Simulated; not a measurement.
Correlation energies from several functionals, in hartree. Species: K [Ar] 4s1; Fe3+ [Ar] 3d5; Mo [Kr] 4d5 5s1. Calculated with a radial shooting solver on a logarithmic mesh with Libxc functionals: non-relativistic Kohn-Sham, exchange-only PBE, spin-polarised, spherical densities, point nucleus. Every spin shell is full or empty, so the densities are truly spherical. Functionals are evaluated on that one density, not self-consistently.

functional         K     Fe3+       Mo
PW92         -1.4876  -2.0219  -3.8119
VWN5         -1.4945  -2.0322  -3.8295
PZ           -1.4851  -2.0099  -3.8047
LYP         -0.78087  -1.0523  -1.9974
P86         -0.83258  -1.1605  -2.3595
PW91        -0.79779  -1.1214  -2.2518
AM05         -1.3523  -1.8570  -3.5394
TPSS        -0.73217  -1.0290  -2.0742
r2SCAN      -0.72855  -1.0255  -2.1018
B95         -0.85339  -1.2251  -2.5012

Timing: 3 timed runs behind this took 0.14 to 0.2 s of wall time each, on one thread (processor not recorded).
